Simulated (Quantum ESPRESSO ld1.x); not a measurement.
Species: Cf9+. Configuration: [Hg] 5f7 6p2 (the NIST ground configuration). Calculated with ld1.x of Quantum ESPRESSO 7.5: scalar-relativistic Kohn-Sham, revPBE, spin-unpolarised, spherical densities, point nucleus.

Unscreened Slater integrals over Kohn-Sham orbitals (cm^-1).

integral,value
"F0(5f,5f)",200870
"F2(5f,5f)",103180
"F4(5f,5f)",68591
"F6(5f,5f)",50816
"F0(5f,6p)",158500
"F2(5f,6p)",70617
"G2(5f,6p)",40175
"G4(5f,6p)",31412
"F0(5f,6s)",176760
"G3(5f,6s)",52334
"F0(5f,5d)",223980
"F2(5f,5d)",111760
"F4(5f,5d)",73725
"G1(5f,5d)",136290
"G3(5f,5d)",85135
"G5(5f,5d)",61126
"F0(6p,6p)",139780
"F2(6p,6p)",77429
"F0(6p,6s)",149560
"G1(6p,6s)",94551
"F0(6p,5d)",167420
"F2(6p,5d)",60298
"G1(6p,5d)",17642
"G3(6p,5d)",17364
"F0(6s,6s)",163210
"F0(6s,5d)",189790
"G2(6s,5d)",33696
"F0(5d,5d)",258530
"F2(5d,5d)",137160
"F4(5d,5d)",93806

Derived for the open shells (J is the average intra-shell exchange parameter used in DFT+U). 5f: F4/F2 = 0.665, F6/F2 = 0.492, J = (286 F2 + 195 F4 + 250 F6)/6435 = 8638 cm^-1. 6p: J = F2/5 = 15490 cm^-1.

The run behind this needed 1 s (wall time) on one thread of Intel Xeon at 2.6 GHz. The host was shared with other jobs, which can slow a run.
